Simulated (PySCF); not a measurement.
Telling isomers of C6H11OPSi apart by NMR

- geometry: GFN2-xTB
- GIAO PBE0/pcSseg-1 shieldings
- program: PySCF 2.14
- non-relativistic, single conformer, equivalent nuclei averaged, in vacuum

Scale: ¹H (σref 31.72), ¹³C (σref 186.93) against TMS (reference shieldings calculated alike). Splittings of carbon signals by F and P are missing where no couplings were computed. Where no couplings were computed, multiplicities follow the n + 1 count of equivalent neighbours, and m marks all less simple cases (inequivalent or close neighbours, rings, F or P nearby). Shifts are as computed. Against solution values, carbons near 30 ppm lie about +3 ppm off and those near 130 ppm about +5 ppm. Of 1211 compounds with measured shifts, 218 miss one by over three times the rms of a fit or turn the order of signals round; such compounds aren't used in these exercises.

(1) Tabulate the signals of `C[Si](C)(C)c1cocp1`, `O=P1(C[SiH3])C=CCC=C1`, `COc1c([SiH3])ccp1C` and their relative energies.

(2) What is the quickest way to tell C[Si](C)(C)c1cocp1 from COc1c([SiH3])ccp1C?

(3) What is the quickest way to tell C[Si](C)(C)c1cocp1 from O=P1(C[SiH3])C=CCC=C1?

(4) What is the quickest way to tell O=P1(C[SiH3])C=CCC=C1 from COc1c([SiH3])ccp1C?

## Answers

(1) 
```json
{"SMILES": "C[Si](C)(C)c1cocp1", "carbon types": "1×C 2×CH 3×CH3", "δC": "191.2, 156.6, 142.8, 0.9", "δH": "9.12 (m, 1H), 8.02 (m, 1H), 0.33 (s, 9H)", "E rel. (kcal/mol)": "0.0"}
{"SMILES": "O=P1(C[SiH3])C=CCC=C1", "carbon types": "4×CH 2×CH2", "δC": "147.4, 139.2, 33.4, 16.7", "δH": "6.88 (m, 2H), 6.63 (m, 2H), 4.12 (m, 3H), 3.05 (m, 1H), 2.55 (m, 1H), 0.95 (m, 2H)", "E rel. (kcal/mol)": "23.7"}
{"SMILES": "COc1c([SiH3])ccp1C", "carbon types": "2×C 2×CH 2×CH3", "δC": "200.5, 148.8, 129.2, 117.2, 61.3, 12.7", "δH": "7.02 (m, 1H), 6.09 (m, 1H), 4.30 (s, 3H), 4.13 (s, 3H), 1.44 (m, 3H)", "E rel. (kcal/mol)": "43.9"}
```

Energies are electronic energies at PBE0/pcSseg-1 on these geometries, without zero-point or thermal terms, each for the one conformer computed, which needn't be the lowest.

(2) Count the carbon signals: 4 against 6. The first has an aromatic CH next to the ring oxygen at 191.2 ppm, the second a methyl carbon bonded to O (CH3) at 61.3 ppm. Their most deshielded carbons lie at 191.2 and 200.5 ppm. In the proton spectra the most deshielded non-exchanging signals are 9.12 (m, 1H) and 7.02 (m, 1H).

(3) Both give the same number of carbon signals, but DEPT or the intensities differ. The first has a substituted aromatic carbon (C) at 142.8 ppm, the second an allylic sp3 CH2 at 33.4 ppm. Their most deshielded carbons lie at 191.2 and 147.4 ppm. In the proton spectra the most deshielded non-exchanging signals are 9.12 (m, 1H) and 6.88 (m, 2H).

(4) Count the carbon signals: 4 against 6. The first has an allylic sp3 CH2 at 33.4 ppm, the second a unsaturated ring carbon (C) at 200.5 ppm. Their most deshielded carbons lie at 147.4 and 200.5 ppm.

Run times: 3 timed runs behind this (PBE0/pcSseg-1 NMR shielding; inputs of 20 atoms) needed 44 to 52 s of wall time each, on one thread of various Arm Neoverse and Intel Xeon processors. The hosts were shared with other jobs.
